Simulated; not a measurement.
An input meant for (H2B-mu-NH2)2 (B₂N₂H₈) (charge 0, singlet).

```yaml
crystal:
  periodic: [false, false, false]
  atoms:
    - {symbol: B, position_ang: [-0.171234, 1.082338, -0.201241]}
    - {symbol: H, position_ang: [-0.229752, 1.544246, -1.335415]}
    - {symbol: H, position_ang: [-0.315850, 1.904165, 0.696952]}
    - {symbol: N, position_ang: [1.145902, 0.183979, 0.014469]}
    - {symbol: B, position_ang: [0.171138, -1.081944, 0.203427]}
    - {symbol: H, position_ang: [0.316547, -1.909168, -0.689708]}
    - {symbol: H, position_ang: [0.228526, -1.537045, 1.340377]}
    - {symbol: N, position_ang: [-1.145780, -0.184497, -0.017346]}
    - {symbol: H, position_ang: [1.708273, 0.426565, 0.836141]}
    - {symbol: H, position_ang: [1.774153, 0.132273, -0.793570]}
    - {symbol: H, position_ang: [-1.777859, -0.133947, 0.787747]}
    - {symbol: H, position_ang: [-1.704075, -0.426976, -0.841853]}
basis:
  gaussian: {orbitals: cc-pVTZ-PP, nuclear_model: gaussian}
hamiltonian: {xc: {name: r2SCAN0}, dispersion: d3bj}
```

```sh
$ dft run in.yaml --threads 4 --pin off --events-out ev --progress --plain --max-ram 3916MiB
```

Output, abridged:

```
Warning: the engine holds no damping parameters fitted to this dispersion correction and functional, so the run takes those fitted to r2scan0 beside the three-body term, which d3bj leaves out (hamiltonian.dispersion, under Limitations)
Functional definition: r2SCAN0
Error: [file] the basis set cc-pVTZ-PP has no functions for B
```

Task: Something in this input is off. What?

Result: The basis set is misnamed or doesn't suit the job. The input was rejected before any iteration.

The calculation behind this (12 atoms in its input) lasted 0.3 s of wall time on 4 threads of Arm Neoverse V1. The host was shared with other jobs. The program was a development build.
